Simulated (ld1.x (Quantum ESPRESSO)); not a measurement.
## Plane-wave convergence, PAW potential for N

- Element: N (Z = 7)
- Generator: ld1.x (Quantum ESPRESSO) 7.5
- Type: PAW
- Functional: BP86
- Relativity: scalar-relativistic
- Frozen core: [He]
- Valence charge: 5
- Reference configuration: 2s2 2p0 (charge +3)
- Partial waves: 2s (bound): rcut 0.75, rcutus 0.95 bohr; 2s channel at -4.55 Ry: rcut 0.75, rcutus 0.95 bohr; 2p (bound, empty): rcut 0.80, rcutus 1.10 bohr; 2p channel at -3.75 Ry: rcut 0.80, rcutus 1.10 bohr
- Local potential: all-electron potential smoothed inside 1.05 bohr (lloc = -1)
- Core correction: Bessel-smoothed model core inside 0.90 bohr
- Augmentation charge: PSQ, radius 0.80 bohr

The pseudo-atom Hamiltonian at the reference potential is diagonalised in spherical Bessel functions j_l(qr) that vanish at 20 bohr, with q² up to the cutoff. All-electron valence levels (Ry): 2s -5.0136, 2p -4.1924.

Problem. How do the lowest levels (Ry) of each channel move with the cutoff, and are there ghosts?

Solution.

```json
{"cutoff (Ry)": "8", "s #1": "-4.9636", "p #1": "-2.9772", "d #1": "-1.2120", "f #1": "-0.6065", "f #2": "-0.3782", "Σ f·Δε (mRy)": "100.1"}
{"cutoff (Ry)": "12", "s #1": "-5.0017", "p #1": "-3.3531", "d #1": "-1.2415", "f #1": "-0.6074", "f #2": "-0.3789", "Σ f·Δε (mRy)": "23.9"}
{"cutoff (Ry)": "21", "s #1": "-5.0048", "p #1": "-3.8506", "d #1": "-1.2584", "f #1": "-0.6078", "f #2": "-0.3791", "Σ f·Δε (mRy)": "17.6"}
{"cutoff (Ry)": "30", "s #1": "-5.0100", "p #1": "-4.0844", "d #1": "-1.2617", "f #1": "-0.6078", "f #2": "-0.3791", "Σ f·Δε (mRy)": "7.2"}
{"cutoff (Ry)": "45", "s #1": "-5.0132", "p #1": "-4.1806", "d #1": "-1.2631", "f #1": "-0.6078", "f #2": "-0.3792", "Σ f·Δε (mRy)": "0.8"}
{"cutoff (Ry)": "55", "s #1": "-5.0133", "p #1": "-4.1898", "d #1": "-1.2633", "f #1": "-0.6078", "f #2": "-0.3792", "Σ f·Δε (mRy)": "0.7"}
{"cutoff (Ry)": "400", "s #1": "-5.0137", "p #1": "-4.1925", "d #1": "-1.2634", "f #1": "-0.6078", "f #2": "-0.3792", "Σ f·Δε (mRy)": "0.0"}
```

Result: no extra level below or beside the all-electron valence levels (s, p, d, f tested); 10 mRy is reached at 30 Ry and 1 mRy at 45 Ry.

The cutoffs count occupied waves only; the empty 2p level needs 50 Ry at the loose tolerance. Test run stopped at test 1 of 7 (negative rho).

The calculation behind this needed 0.57 s of wall time on one thread (processor not recorded).
